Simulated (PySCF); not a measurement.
Ranking problems on computed properties.

Species are written as SMILES; each is one conformer at its optimised geometry, gas phase, non-relativistic unless stated. Electronic properties by PySCF.

Dipoles, sizes and rotational constants follow the conformer. The torsions of the flexible species, by atom-mapped SMILES:
- `[O:1]=[C:2]([OH:3])[c:4]1[cH:5][cH:6][o:7][n:8]1`: O1–C2–C4–C5 0°, H–O3–C2–O1 0°
- `[CH2:1]=[CH:2][SiH2:3][Si@:4]([CH3:5])([SiH3:6])[SiH2:7][Cl:8]`: C1–C2–Si3–Si4 -96°, C2–Si3–Si4–C5 -156°, Si3–Si4–Si7–Cl8 175°
- `[CH2:1]=[C:2]([CH2:3][Cl:4])[SiH2:5][SiH:6]([SiH3:7])[SiH3:8]`: C1–C2–C3–Cl4 -125°, C1–C2–Si5–Si6 83°, C2–Si5–Si6–Si7 -146°
- `[CH3:1][O:2][CH2:3][Si@H:4]([CH3:5])[SiH2:6][CH2:7][Cl:8]`: C1–O2–C3–Si4 -176°, O2–C3–Si4–C5 146°, C3–Si4–Si6–C7 -175°, Si4–Si6–C7–Cl8 -53°
- `[CH3:1][N:2]([CH3:3])[CH2:4][P-:5][C:6]([CH3:7])([CH3:8])[CH3:9]`: C1–N2–C4–P5 180°, N2–C4–P5–C6 -72°, C4–P5–C6–C7 61°
- `[CH3:1][C@H:2]([CH2:3][Cl:4])[C:5](=[O:6])[O-:7]`: C1–C2–C3–Cl4 64°, C1–C2–C5–O6 38°
- `[F:1][C:2]([F:3])=[C:4]([F:5])[C@:6]1([C:7]([F:8])([F:9])[F:10])[CH2:11][O:12]1`: C2–C4–C6–C7 -88°, C4–C6–C7–F8 -68°
- `[CH2:1]=[CH:2][CH2:3][SiH2:4][Si:5]([SiH3:6])([SiH3:7])[Cl:8]`: C1–C2–C3–Si4 -106°, C2–C3–Si4–Si5 66°, C3–Si4–Si5–Si6 174°

The conformers of `COC[C@H]1CCCNC1`, `CSC/P=P/CCP` and `CCP1(=N)CCC(=O)CC1` aren't listed.

**Question.** Rank by dipole moment, lowest first (PBE0/pcSseg-1 at GFN2-xTB geometries).
A. `COC[Si@H](C)[SiH2]CCl`
B. `C=C(CCl)[SiH2][SiH]([SiH3])[SiH3]`
C. `C=C[SiH2][Si@](C)([SiH3])[SiH2]Cl`
D. `O=C(O)c1ccon1`

**Answer.** D (1.49 D), C (1.76 D), B (1.95 D), A (2.66 D).

**Question.** By how much do the two ends of that ranking differ?

**Answer.** By 1.17 D, between `COC[Si@H](C)[SiH2]CCl` and `O=C(O)c1ccon1`.

**Question.** Rank by smallest rotational constant, highest first (GFN2-xTB).
A. `O=C(O)c1ccon1`
B. `COC[Si@H](C)[SiH2]CCl`
C. `FC(F)=C(F)[C@]1(C(F)(F)F)CO1`
D. `CN(C)C[P-]C(C)(C)C`
E. `C[C@H](CCl)C(=O)[O-]`

**Answer.** A (1.243 GHz), E (1.028 GHz), D (0.773 GHz), C (0.669 GHz), B (0.480 GHz).

**Question.** By how much do the two ends of that ranking differ?

**Answer.** By 0.763 GHz, between `O=C(O)c1ccon1` and `COC[Si@H](C)[SiH2]CCl`.

**Question.** Rank by HOMO–LUMO gap, lowest first (PBE0/pcSseg-1 at GFN2-xTB geometries).
A. `O=C(O)C1=NOC=C1`
B. `CSC/P=P/CCP`
C. `COC[C@H]1CCCNC1`
D. `C=C(CCl)[SiH2][SiH]([SiH3])[SiH3]`
E. `C=CC[SiH2][Si]([SiH3])([SiH3])Cl`

**Answer.** B (3.71 eV), E (5.87 eV), A (6.67 eV), D (6.85 eV), C (7.65 eV).

**Question.** Give the two extremes of that set in kcal/mol.

**Answer.** `CSC/P=P/CCP`: 86 kcal/mol; `COC[C@H]1CCCNC1`: 176 kcal/mol.

**Question.** Rank by HOMO energy, lowest first (PBE0/pcSseg-1 at GFN2-xTB geometries).
A. `C=C(CCl)[SiH2][SiH]([SiH3])[SiH3]`
B. `[SiH2](CC=C)[Si]([SiH3])(Cl)[SiH3]`
C. `COC[C@H]1CCCNC1`
D. `OC(c1ccon1)=O`
E. `FC(F)=C(F)[C@]1(C(F)(F)F)CO1`
F. `COC[Si@H](C)[SiH2]CCl`
G. `CCP1(=N)CCC(=O)CC1`

**Answer.** D (-8.30 eV), E (-7.95 eV), A (-7.77 eV), F (-7.63 eV), B (-7.12 eV), G (-6.55 eV), C (-6.15 eV).

Timing: 11 timed runs behind this (PBE0/pcSseg-1 NMR shielding; inputs of 11 to 26 atoms) took 15 s to 1.8 min of wall time each (median 51 s), on one thread of various AMD EPYC, Arm Neoverse and Intel Xeon processors (where recorded). Some hosts were shared with other jobs.
